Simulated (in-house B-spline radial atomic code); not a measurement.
Inner levels of californium as electrons are removed. A shift is the extra binding of the orbital against the neutral atom ([Rn] 5f10 7s2). The density at the nucleus is averaged over the nuclear charge. Computed with a B-spline radial code for spherical atoms: Dirac-Hartree-Fock, average of the configuration, finite nuclei.

```
  ion      configuration  shift of 2s1/2 (eV)  shift of 3p1/2 (eV)  shift of 2p1/2 (eV)  radius of 2s1/2 (bohr)  radius of 3p1/2 (bohr)  radius of 2p1/2 (bohr)  Σ<r²> (bohr²)  change of density at nucleus (bohr⁻³)
Cf62+  [Ar] 3d10 4s2 4p6              3724.67              3582.86              3732.22                0.051084                 0.12303                0.041012         1.0541                                6728.16
Cf63+  [Ar] 3d10 4s2 4p5                    ?                    ?                    ?                       ?                       ?                       ?              ?                                      ?
Cf64+  [Ar] 3d10 4s2 4p4              3964.14              3794.21              3975.71                0.051063                 0.12293                0.040996        0.87096                                6189.81
Cf65+  [Ar] 3d10 4s2 4p3                    ?                    ?                    ?                       ?                       ?                       ?              ?                                      ?
Cf66+  [Ar] 3d10 4s2 4p2              4207.34              4008.37              4223.11                0.051042                 0.12274                0.040979         0.6932                                5578.61
Cf67+  [Ar] 3d10 4s2 4p1              4330.33               4116.5              4348.26                0.051031                 0.12263                 0.04097        0.60627                                 5244.5
```

(1) Fill in the row of Cf63+.

(2) Fill in the row of Cf65+.

Answers

(1) shift of 2s1/2 (eV): 3843.94; shift of 3p1/2 (eV): 3688.18; shift of 2p1/2 (eV): 3853.48; radius of 2s1/2 (bohr): 0.051074; radius of 3p1/2 (bohr): 0.12303; radius of 2p1/2 (bohr): 0.041005; Σ<r²> (bohr²): 0.96184; change of density at nucleus (bohr⁻³): 6467.87.

(2) shift of 2s1/2 (eV): 4085.27; shift of 3p1/2 (eV): 3900.94; shift of 2p1/2 (eV): 4098.92; radius of 2s1/2 (bohr): 0.051053; radius of 3p1/2 (bohr): 0.12283; radius of 2p1/2 (bohr): 0.040988; Σ<r²> (bohr²): 0.78143; change of density at nucleus (bohr⁻³): 5893.47.

Run times: 7 timed runs behind this took 0.42 to 2.6 s of wall time each (median 0.66 s), on one thread (processor not recorded).
